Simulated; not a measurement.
Species: Ra. Configuration: [Rn] 7s2. Calculated with a radial shooting solver on a logarithmic mesh with Libxc functionals: Dirac Kohn-Sham, PW91, spin-unpolarised, spherical densities, finite nucleus; Fermi nuclear charge, rms radius 5.7211 fm.

Radial electron density D(r) = 4 pi r^2 rho(r):

| r (bohr) | D(r) (e/bohr) |
|---|---|
| 0.001546 | 32.23 |
| 0.001829 | 39.70 |
| 0.002163 | 48.45 |
| 0.002559 | 58.48 |
| 0.003027 | 69.68 |
| 0.003581 | 81.80 |
| 0.004202 | 93.75 |
| 0.004971 | 106.1 |
| 0.00588 | 117.2 |
| 0.006956 | 126.1 |
| 0.008228 | 131.8 |
| 0.009733 | 133.4 |
| 0.01151 | 131.1 |
| 0.01362 | 126.0 |
| 0.01598 | 120.6 |
| 0.01891 | 117.5 |
| 0.02237 | 120.1 |
| 0.02646 | 130.1 |
| 0.0313 | 145.4 |
| 0.03702 | 160.6 |
| 0.0438 | 168.3 |
| 0.05181 | 163.9 |
| 0.0608 | 150.7 |
| 0.07192 | 137.5 |
| 0.08508 | 136.2 |
| 0.1006 | 148.5 |
| 0.119 | 160.9 |
| 0.1408 | 155.5 |
| 0.1666 | 129.9 |
| 0.1971 | 103.3 |
| 0.2313 | 96.72 |
| 0.2736 | 107.5 |
| 0.3236 | 113.2 |
| 0.3828 | 97.29 |
| 0.4528 | 68.51 |
| 0.5357 | 45.96 |
| 0.6337 | 36.43 |
| 0.7496 | 32.56 |
| 0.8797 | 27.09 |
| 1.041 | 19.39 |
| 1.231 | 13.03 |
| 1.456 | 9.324 |
| 1.723 | 7.096 |
| 2.038 | 5.125 |
| 2.41 | 3.266 |
| 2.851 | 1.889 |
| 3.346 | 1.148 |
| 3.958 | 0.7806 |
| 4.682 | 0.5700 |
| 5.539 | 0.3762 |
| 6.552 | 0.1998 |
| 7.751 | 0.08365 |
| 9.169 | 0.02819 |
| 10.85 | 0.006959 |
| 12.73 | 0.001166 |
| 15.06 | 0.0001182 |

D(r) has 4 maxima, at r = 0.00958, 0.0449, 0.125, 0.313 bohr, and minima at 0.0192, 0.0792, 0.224 bohr, inside which lie 2.05, 10.93, 30.15 electrons.

Run time: the calculation behind this needed 0.22 s (wall time) on one thread (processor not recorded).
